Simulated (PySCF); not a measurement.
Structure with atom numbers: `[CH2:1]=[CH:2][P@:3](=[O:4])([OH:5])[C:6]#[C:7][CH3:8]`. Hydrogens are named by the atom that carries them. Ha(C1) is cis to P3; Hb(C1) is trans to P3.

GIAO PBE0/pcSseg-1 shifts (PySCF 2.14.0 with density-fitted response routines, gas phase, non-relativistic, equivalent atoms averaged), each against references optimised in the same way as the molecule (TMS, H3PO4, H2O).

On the GFN2-xTB geometry: C2 141.1, C1 140.4, C7 105.2, C6 82.0, C8 5.1, P3 -5.3, O4 143.2, O5 119.4, Ha(C1) 6.61, Hb(C1) 6.42, H(C2) 6.38, H(O5) 2.63, H(C8) 2.10 ppm.

What changes on the PBE0-D3(BJ)/def2-SVP geometry?

Results:


| atoms | δ (ppm) | change |
| --- | --- | --- |
| C2 | 139.4 | -1.7 |
| C1 | 143.4 | +3.0 |
| C7 | 104.7 | -0.5 |
| C6 | 80.1 | -1.9 |
| C8 | 5.1 | +0.0 |
| P3 | -9.6 | -4.3 |
| O4 | 149.3 | +6.1 |
| O5 | 120.4 | +1.0 |
| Ha(C1) | 6.70 | +0.09 |
| Hb(C1) | 6.37 | -0.05 |
| H(C2) | 6.25 | -0.13 |
| H(O5) | 2.54 | -0.09 |
| H(C8) | 1.99 | -0.11 |

Bonds between heavy atoms that differ most (equivalent bonds averaged): P3–O4 1.466 → 1.487 Å, C2–P3 1.809 → 1.792 Å, C1–C2 1.320 → 1.334 Å, C6–C7 1.203 → 1.216 Å, P3–O5 1.616 → 1.627 Å. Mean change of bonds to hydrogen: C–H +0.014 Å, O–H +0.008 Å.

Timing: of two timed runs behind this (PBE0/pcSseg-1 NMR shielding; inputs of 15 atoms), the shorter took 20 s of wall time and the longer 23 s, on one thread of Arm Neoverse V1 (where recorded). Some hosts were shared with other jobs.
